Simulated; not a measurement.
Two members of one family (Series CrX3L3), computed with an electronic-structure code in the gas phase. HOMO and LUMO are taken over both spins. Binding counts from free atoms in the multiplicity of their measured ground term, without zero-point energy. The spins of the ions were chosen, not always searched. Names give formal oxidation states. A dash marks a value that wasn't run or was left out as unsound. The structures are stationary points that may keep the symmetry of their start. Remarks come from the PBE and PBE0 runs and from stability tests at other levels; not every state was tested. HOMO above LUMO (over both spins in singlets and doublets, within one spin in higher multiplets; at PBE or PBE0), or a gap under 0.15 eV within one spin, warns that the state may not be the lowest or that an electron is smeared out.

First: fac-CrCl3(PH3)3 (quartet, charge 0, PBE-D4/def2-SVP geometry; oxidised ion triplet).

```xyz
16

Cr   -0.480   -0.740   -0.329
Cl   -1.487   -0.424   -2.368
P     0.666   -0.810    1.784
H     0.304    0.058    2.868
H     2.091   -0.658    1.877
H     0.524   -2.066    2.437
Cl    0.755   -2.648   -0.647
P    -1.542    1.378    0.091
H    -2.931    1.359   -0.211
H    -1.163    2.566   -0.621
H    -1.596    1.948    1.407
Cl   -2.209   -1.454    1.002
P     1.377    0.203   -1.532
H     1.635   -0.480   -2.753
H     2.704    0.213   -0.985
H     1.354    1.553   -2.019
```

| level | HOMO (eV) | LUMO (eV) | gap (eV) | vertical IE (eV) | binding per atom (eV) |
| --- | --- | --- | --- | --- | --- |
| PBE-D4/def2-TZVP | -5.27 | -3.17 | 2.10 | 7.75 | 2.83 |
| r2SCAN-D4/def2-TZVP | -5.82 | -2.94 | 2.88 | 8.14 | 2.79 |
| B3LYP-D4/def2-TZVP | -6.83 | -2.34 | 4.49 | – | 2.80 |
| PBE0-D4/def2-SVP | -6.86 | -2.02 | 4.84 | – | 2.73 |
| PBE0-D4/def2-TZVP | -7.11 | -2.13 | 4.98 | – | 2.74 |

Metal–donor distances: 3 × Cl 2.30 Å, 3 × P 2.41 Å. Remarks: spin-contaminated (⟨S²⟩ up to 1.76) (doublet), spin-contaminated (⟨S²⟩ up to 2.34) (+1 triplet).

Second: fac-CrBr3(py)3 (quartet, charge 0, PBE-D4/def2-SVP geometry; oxidised ion quintet).

Cartesian coordinates in Å:
```
Cr 1.817 0.190 0.116
Br 3.069 0.448 2.193
N 0.543 -0.017 -1.595
C -0.798 -0.124 -1.478
C -1.647 -0.239 -2.584
C -1.082 -0.242 -3.868
C 0.311 -0.135 -3.988
C 1.093 -0.023 -2.831
H -1.200 -0.116 -0.453
H -2.733 -0.322 -2.432
H -1.719 -0.327 -4.762
H 0.803 -0.134 -4.971
H 2.189 0.064 -2.863
Br 3.310 -1.499 -0.828
N 0.384 1.683 0.804
C 0.024 1.806 2.098
C -0.875 2.782 2.547
C -1.418 3.682 1.621
C -1.025 3.574 0.280
C -0.122 2.569 -0.085
H 0.529 1.128 2.801
H -1.126 2.834 3.616
H -2.121 4.466 1.942
H -1.399 4.268 -0.487
H 0.254 2.485 -1.114
Br 2.972 2.025 -1.018
N 0.718 -1.492 0.979
C 0.351 -2.517 0.173
C -0.306 -3.655 0.648
C -0.587 -3.758 2.017
C -0.182 -2.714 2.858
C 0.471 -1.607 2.301
H 0.642 -2.428 -0.882
H -0.575 -4.455 -0.056
H -1.095 -4.646 2.424
H -0.349 -2.751 3.944
H 0.881 -0.805 2.932
```

Q: Estimate the same table for the second.

A: 
```
              level  HOMO (eV)  LUMO (eV)  gap (eV)  vertical IE (eV)  binding per atom (eV)
   PBE-D4/def2-TZVP      -4.75      -3.09      1.66              7.20                   4.90
r2SCAN-D4/def2-TZVP      -5.25      -2.97      2.28              7.37                   4.73
 B3LYP-D4/def2-TZVP      -5.83      -2.42      3.41                 –                   4.71
   PBE0-D4/def2-SVP      -5.87      -2.13      3.74                 –                   4.84
  PBE0-D4/def2-TZVP      -6.09      -2.22      3.87              7.56                   4.77
```

Metal–donor distances: 3 × Br 2.44 to 2.45 Å, 3 × N 2.14 to 2.19 Å. Remarks: spin-contaminated (⟨S²⟩ up to 1.76) (doublet), gap within one spin near zero at PBE or PBE0 (+1 quintet).

Wall-clock times with 16 to 37 atoms in the input: PBE0-D4/def2-SVP single point (2 runs), 12 s each on 2 to 4 threads, plus one NVIDIA H100 GPU for one of the runs; PBE-D4/def2-TZVP single point (4 runs), 16 to 25 s each on 2 to 4 threads, plus one NVIDIA H100 GPU for 2 of the runs; B3LYP-D4/def2-TZVP single point (2 runs), 19 to 40 s each on 2 to 4 threads, plus one NVIDIA H100 GPU for one of the runs; r2SCAN-D4/def2-TZVP single point (5 runs), 27 to 74 s each on 2 to 4 threads, plus one NVIDIA H100 GPU for 2 of the runs; PBE0-D4/def2-TZVP single point (4 runs), 33 s to 2 min each on 2 to 4 threads, plus one NVIDIA H100 GPU for 2 of the runs; PBE-D4/def2-SVP relaxation (2 runs), 35 to 65 s each on 2 to 4 threads, plus one NVIDIA H100 GPU for one of the runs. They ran on 2 to 4 threads of AMD EPYC 7R13 or Arm Neoverse V1, plus one NVIDIA H100 GPU for 9 of the runs. Launch command of the longest: `dft run in.yaml --threads 4 --pin off --events-out ev --progress --plain --max-ram 9574MiB`. This isn't a like-for-like benchmark. The hosts and some GPUs were shared, so the times are rough. The program was a development build.
